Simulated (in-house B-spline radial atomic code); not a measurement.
Configurations of Ac, with energies counted from [Rn] 6d1 7s2. Computed with a B-spline radial code for spherical atoms: Dirac-Hartree-Fock, average of configuration, Fermi nucleus of rms radius 5.66974 fm. Energies include first-order Breit, QED and recoil terms.

Occupations are held fixed; configurations that lie above the ionisation limit could autoionise.

```csv
configuration,E - E(ref) (eV),highest orbital,its <r> (bohr)
[Rn] 7s2 7d1,3.0016,7d5/2,13.53
[Rn] 5f1 7s2,3.4152,5f7/2,17.43
[Rn] 7s2 10s1,3.6633,10s1/2,33.52
[Rn] 7s2 7g1,3.9989,7g7/2,63.48
[Xe] 4f14 5d10 6s2 6p5 6d1 7s2 11s1,24.131,11s1/2,48.78
```

Task: Order these further configurations by energy, lowest first.
A. [Rn] 7s2 10p1
B. [Xe] 4f14 5d10 5f1 6s2 6p5 6d1 7s2
C. [Rn] 7s2 9s1
D. [Rn] 6d1 7s1 11p1
E. [Rn] 7s2 11p1

Result: C (3.2811 eV), A (3.7792 eV), E (3.9269 eV), D (4.5901 eV), B (22.793 eV).

Run times: 11 timed runs behind this took 3.4 to 14 s of wall time each (median 11 s), on one thread (processor not recorded).
